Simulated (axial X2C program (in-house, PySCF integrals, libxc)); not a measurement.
FrGe⁻: from the spin-free to the two-component result

Computed with an in-house all-electron X2C program for linear molecules (integrals from PySCF). Spin-free means the one-electron spin-free X2C Hamiltonian; two-component (2c) means X2C with spin–orbit coupling and atomic mean-field two-electron Coulomb and Gaunt terms, so the difference of the two also holds small scalar two-electron terms. Basis: Fr dyall-av2z [14s16p10d5f], Ge dyall-av2z [8s9p6d] (cores contracted in-house); Gaussian nuclei, density fitting, unrestricted open shells. Masses: Fr 223.020 u, Ge 73.921 u.

Spin-free state: M_S = 1, Λ = 0 (beyond evenly filled blocks: π+α, π-α); fragments Fr + Ge-.

| level | Re (Å) | ωe (cm⁻¹) | De (eV) | μ (D) |
| --- | --- | --- | --- | --- |
| PBE0 | 3.624 | 73.9 | 0.849 | -1.91 |
| HF | 3.834 | 66.3 | 0.745 | -0.80 |
| PBE | 3.615 | 73.1 | 0.874 | -2.41 |
| PBEsol | 3.543 | 78.2 | 0.943 | -2.31 |

Dipoles are positive if Ge is the positive end and refer to the centre of mass.

Two-component determinant lowest at the distance of the search:

Ω = 1 (⟨Sz⟩ = 1.00, ⟨Lz⟩ = 0.00 at PBE0); fragments Fr + Ge-.

| level | Re (Å) | ωe (cm⁻¹) | De (eV) | μ (D) |
| --- | --- | --- | --- | --- |
| PBE0 | 3.617 | 74.3 | 0.852 | -1.96 |
| HF | 3.831 | 66.2 | 0.740 | -0.90 |
| PBE | 3.607 | 73.6 | 0.879 | -2.46 |
| PBEsol | 3.534 | 78.7 | 0.949 | -2.37 |

Q: From the two tables, how do the constants change at the PBE0 level (2c against spin-free)?

A: At the PBE0 level Re falls by 0.007 Å and ωe goes up by 0.4 cm⁻¹; De changes by 0.003 eV.

Occupations by symmetry block were frozen at the best pattern of an incomplete PBE0 search. De is counted from the lowest determinant-based energies of the atoms at the same level, without counterpoise correction. Density functionals use the spin component along the axis (collinear). PBE0 can misorder states that lie within some tenths of an eV, so this need not be the ground state of the molecule. The nearest other spin-free determinant of the search, M_S = 2, Λ = 0, lies 0.12 eV up at the distance of the search. Without a current term, density functionals place determinants with orbital angular momentum somewhat too high. With several unpaired electrons one determinant need not be a pure state. Open-shell Ω = 0 determinants with evenly filled partner blocks cannot be reached by this program, so the Ω shown need not be the lowest component. This is the Ω = 1 component of a π² triplet; the 0⁺ component is not one determinant and can lie lowest. The highest occupied level of some functionals is positive through self-interaction error; at Hartree–Fock it is bound. The determinant is spin-polarised beyond a pure state at some levels (its spin-free form has ⟨S²⟩ too high), which makes Re and μ there less reliable. Hartree–Fock gets electron affinities wrong, so its lowest charge split need not be the true one.

Run times: 8 timed runs behind this (inputs of 2 atoms) needed 9.2 to 29 s of wall time each (median 12 s), on one thread of Arm Neoverse N1. The hosts were shared with other jobs.
